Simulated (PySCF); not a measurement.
C5H12N2Si.
SMILES with atom numbers: `[CH2:1]=[CH:2][CH2:3][C@H:4]1[CH2:5][NH:6][SiH2:7][NH:8]1` (hydrogens: H9, H10 on C1; H11 on C2; H12, H13 on C3; H14 on C4; H15, H16 on C5; H17 on N6; H18, H19 on Si7; H20 on N8)

Structure used (PBE0-D3(BJ)/def2-SVP), in Å, numbered top down from 1:
```xyz
20
C5H12N2Si angstrom
C     -2.5342   -0.5475   -0.8015
C     -1.5135   -1.0994   -0.1435
C     -0.5492   -0.3639    0.7299
C      0.9027   -0.4986    0.2709
C      1.1309    0.0828   -1.1287
N      2.5567    0.3249   -1.2511
Si     3.2458    0.7182    0.2932
N      1.8141    0.2234    1.1465
H     -3.2022   -1.1442   -1.4283
H     -2.7421    0.5253   -0.7317
H     -1.3425   -2.1797   -0.2450
H     -0.8044    0.7070    0.7832
H     -0.6174   -0.7602    1.7600
H      1.1520   -1.5819    0.2294
H      0.5218    1.0060   -1.2322
H      0.7702   -0.6268   -1.8922
H      2.8651    0.7066   -2.1356
H      3.5921    2.1591    0.5328
H      4.4991   -0.0545    0.5865
H      1.7953   -0.0600    2.1183
```

Linear response at PBE0/def2-SVPD (PySCF, frozen core in the response, non-relativistic).

Static isotropic polarisability: 101.07 au (14.98 Å³), principal values 86.2, 89.1, 128.0 au.

(1) What is the polarisability at 1064 nm and at the sodium D line?

(2) What is the isotropic C6 coefficient between two such molecules, C6 = (3/π)∫α(iω)² dω?

(3) Which effective excitation energy ω̄ makes London's formula C6 = (3/4)α²ω̄ exact here?

(4) What n − 1 at the D line would an ideal gas of it have at 273.15 K and 1 atm (2.6868 × 10¹⁹ cm⁻³), by n − 1 = 2π·N·α′?

(5) The lowest 6 singlets have (eV, f): 5.71, 0.010; 5.78, 0.002; 5.82, 0.025; 6.06, 0.003; 6.12, 0.002; 6.33, 0.004. What share of the static polarisability do they carry in the sum over states α = Σ f/ω²?

(6) What three-body coefficient follows from the one-pole estimate C9 = (3/4)·α·C6?

(7) How many electrons N does the Slater–Kirkwood formula C6 = (3/4)·√N·α^(3/2) need to give this C6?

(8) What molar refraction at the D line follows from R = (4π/3)·N_A·α′, with α′ the polarisability volume?

Answers

(1) 102.00 au at 1064 nm (+0.9 %), 104.19 au at 589.3 nm (+3.1 %). The rise at 589.3 nm is 3.38 times that at 1064 nm; a pure ω² law gives 3.26. The lowest singlet lies at 217 nm, shorter than both wavelengths.

(2) 4065 au (Eh·bohr⁶) by a ten-point quadrature over imaginary frequencies, which is 2430 eV·Å⁶ or 234 J·nm⁶/mol.

(3) ω̄ = 4·C6/(3α²) = 0.531 Eh = 14.4 eV. A one-pole form α(ω) = α/(1 − ω²/ω̄²) fitted to the 1064 nm value gives 12.2 eV.

(4) 26.07 × 10⁻⁴, a formal value whether or not that pressure can be reached.

(5) 0.99 au, 1.0 % of α; the largest term, 0.55 au, is that of the state at 5.82 eV. Their oscillator strengths add up to 0.05. Higher states carry the rest.

(6) 308000 au. This is an estimate from the two numbers above, not a computed integral.

(7) N = (4·C6/3)²/α³ = 28.5; the species has 70 electrons in all.

(8) α′ = 15.44 Å³ gives R = 38.95 cm³/mol, for isolated, non-vibrating species.

One conformer stands for the species.

Run time: the TDDFT PBE0/def2-SVPD run behind this (20 atoms in its input) took 65 s of wall time on one thread of Arm Neoverse V2, with a peak memory of 1.1 GiB. The host was shared with other jobs.
